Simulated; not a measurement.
A series of barriers

Four-centre ligand exchange: in every member these bonds form or tighten: F–H, O–Si; these break or loosen: F–Si, H–O. Only the spectator groups change.

Gas-phase electronic energies, without zero-point energy, by CCSD(T) at an estimated basis limit (MP2 extrapolated from triple and quadruple zeta, plus CCSD(T) − MP2 in triple zeta); the program, def2-TZVPP and QZVPP, frozen cores, on PBE0-D4/def2-TZVP structures. Extrapolation: Hartree–Fock as exp(−7.88 √X), correlation as X^−2.97. All energies, in kcal/mol, count from the separated reactants, without counterpoise correction; the start and end structures are the complexes reached by relaxing down from the saddle, and deeper ones may exist. Brackets give SMILES, or, where every atom is bracketed, only which atoms are joined. Steps whose reference was doubtful or whose search ended elsewhere are left out.

| reactants | products | start structure | saddle | end structure | saddle by PBE0-D4/TZ |
| --- | --- | --- | --- | --- | --- |
| SiF₄ ([F][Si]([F])([F])[F]) + H₂O | SiHOF₃ ([OH][Si]([F])([F])[F]) + HF | -3.76 | ? | 2.80 | 21.76 |
| SiHF₃ ([F][SiH]([F])[F]) + H₂O | SiH₂OF₂ ([OH][SiH]([F])[F]) + HF | -2.55 | 25.76 | 2.73 | 21.05 |
| SiNH₄F ([NH2][SiH2][F]) + H₂O | SiNH₅O ([NH2][SiH2][OH]) + HF | -3.09 | 25.99 | 3.19 | 21.73 |
| SiH₃F ([F][SiH3]) + CH₄O ([CH3][OH]) | CH₆OSi ([CH3][O][SiH3]) + HF | -3.84 | 23.94 | 0.36 | 20.59 |
| Si₂H₅F ([F][SiH2][SiH3]) + H₂O | Si₂H₆O ([OH][SiH2][SiH3]) + HF | -3.95 | 27.22 | 1.59 | 22.93 |
| Si₄H₁₀O ([OH][Si]([SiH3])([SiH3])[SiH3]) + SiF₄ ([F][Si]([F])([F])[F]) | Si₅H₉OF₃ ([F][Si]([F])([F])[O][Si]([SiH3])([SiH3])[SiH3]) + HF | -4.60 | 20.32 | -2.47 | 16.75 |

(1) Fit a straight line of the saddle against the PBE0-D4 saddle to the 5 complete rows, and use it to predict the missing value.

(2) How do the PBE0-D4 saddles lie against the coupled-cluster estimate?

The T1 diagnostic stays at or below 0.014.

For scale, one of the runs: CCSD(T)/def2-TZVPP, 505 basis functions, launched by `dft run in.yaml --threads 4 --pin off --events-out ev --progress --plain --max-ram 66560MiB --backend cuda --devices 0, --max-vram 37GiB`. The run took 98 s on 4 CPU threads of an AMD EPYC 7R13 and a share of one NVIDIA H100 (shared host), with 2.3 GiB of host memory at its peak.

Results:

(1) Means: x̄ = 20.61, ȳ = 24.65. Σ(x − x̄)(y − ȳ) = 24.68 and Σ(x − x̄)² = 21.73, so the slope is 1.136 (correlation 0.99). For x = 21.76: y = 24.65 + 1.136 × (21.76 − (20.61)) = 25.96 kcal/mol. The calculation gives 26.46 kcal/mol, so the line misses by 0.50 kcal/mol.

Above its own start structure that saddle lies 30.22 kcal/mol.

(2) All lower, by 3.35 to 4.70 kcal/mol.
